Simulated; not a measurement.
A set of 12 reactions (ligand exchange), with CCSD(T)/CBS values in kJ/mol:

| reaction | ΔE |
| --- | --- |
| `CB(C)[SiH2]N` + CH₃SH → `CSB(C)C` + `N[SiH3]` | -126.6 |
| `C[SiH](C)CCl` + `BO` → `BO[SiH](C)C` + `CCl` | -97.3 |
| `CO[Si]F` + NH₃ → `CO[Si]N` + H–F | 79.1 |
| `[F][Ga]([SiH3])[Cl]` + `CCO` → `CC[O][Ga]([F])[Cl]` + SiH₄ | -18.1 |
| `[NH2][Al]([Br])[Br]` + HBr → `[Br][Al]([Br])[Br]` + NH₃ | -61.8 |
| `O[SiH](F)[SiH2]F` + `[AlH2][SH]` → `F[SiH2][S][AlH2]` + `O[SiH2]F` | -96.9 |
| `O[SiH](F)[SiH2]F` + `N[Si](O)(O)F` → `O[Si](O)(F)N[SiH2]F` + `O[SiH2]F` | -103.1 |
| `CB(N)O[SiH3]` + `O[SiH3]` → `CB(O[SiH3])O[SiH3]` + NH₃ | -17.5 |
| `[SiH3][O][GaH][SH]` + `OC(O)(O)O` → `OC(O)(O)O[SiH3]` + `[OH][GaH][SH]` | 22.2 |
| `O[B](F)[GeH3]` + `NB(O)Cl` → `NB(Cl)[O][GeH3]` + `OBF` | -31.3 |
| `[SiH3]O[CH2][AlH][Cl]` + `C[NH][GeH3]` → `C[N]([SiH3])[GeH3]` + `O[CH2][AlH][Cl]` | 40.8 |
| `CB(N)O[SiH3]` + CH₃SH → `CSB(C)N` + `O[SiH3]` | 53.9 |

Gas-phase electronic energies from the program, PBE0-D4/def2-TZVP geometries. CCSD(T)/CBS is the MP2 limit (def2-TZVPP, def2-QZVPP) plus CCSD(T) − MP2 in def2-TZVPP, frozen cores. This one scheme is used for every species. DFT in def2-TZVPP. B3LYP here is the variant with VWN-RPA as its local correlation; programs differ in this. For Br, Ga, Ge outer-core shells are correlated without core-valence functions, which leaves a few kJ/mol of doubt a bond. Scalar relativity is left out up to krypton. One conformer a species, not always the lowest.

Q: Give the mean, mean absolute and largest difference (level minus CCSD(T)/CBS, kJ/mol) for: PBE-D4, r2SCAN-D4, PBE0-D4, B3LYP-D4, B2PLYP, PBE, r2SCAN, HF/def2-TZVPP, MP2/def2-TZVPP, CCSD/def2-TZVPP, HF/def2-QZVPP, SCS-MP2/def2-QZVPP, HF/CBS(def2), CCSD/CBS(def2). (An estimate is asked.)

A: Computed: 
| level | mean | mean absolute | largest |
| --- | --- | --- | --- |
| PBE-D4 | 7.2 | 9.0 | 23.8 |
| r2SCAN-D4 | 2.5 | 3.0 | 7.3 |
| PBE0-D4 | 4.8 | 6.2 | 15.2 |
| B3LYP-D4 | 2.5 | 3.9 | 8.9 |
| B2PLYP | 1.0 | 3.4 | 7.5 |
| PBE | 8.6 | 10.1 | 25.6 |
| r2SCAN | 2.9 | 3.4 | 8.0 |
| HF/def2-TZVPP | -2.3 | 10.3 | -23.7 |
| MP2/def2-TZVPP | -4.5 | 5.6 | -14.4 |
| CCSD/def2-TZVPP | 0.3 | 3.6 | -7.7 |
| HF/def2-QZVPP | -2.5 | 11.4 | -25.8 |
| SCS-MP2/def2-QZVPP | -3.5 | 4.9 | -12.3 |
| HF/CBS(def2) | -2.6 | 11.5 | -26.1 |
| CCSD/CBS(def2) | 0.4 | 1.5 | 4.0 |

The largest T1 diagnostic in the set is 0.014, for `CO[Si]F` (customary mark 0.02).

CCSD(T)/CBS is a level of theory with its own doubt, and the functionals carry their triple-zeta basis error, so these figures describe this set and don't rank the functionals.

Wall-clock times of runs on species here (2 to 15 atoms): PBE-D4/def2-TZVPP single point (41 runs), 0.2 to 18 s each on 2 to 4 threads, plus one NVIDIA H100 GPU for 3 of the runs; r2SCAN-D4/def2-TZVPP single point (41 runs), 0.5 to 15 s each on 2 to 4 threads, plus one NVIDIA H100 GPU for 3 of the runs; CCSD(T)/def2-QZVPP single point (11 runs), 0.75 to 80 s each on 2 to 4 threads, plus one NVIDIA H100 GPU for one of the runs; PBE0-D4/def2-TZVP vibrational analysis (34 runs), 1.2 s to 9.5 min each on 2 to 4 threads, plus one NVIDIA H100 GPU for 2 of the runs. They ran on various AMD EPYC, Arm Neoverse and Intel Xeon processors (where recorded). Some hosts and some GPUs were shared with other jobs. The program was a development build.
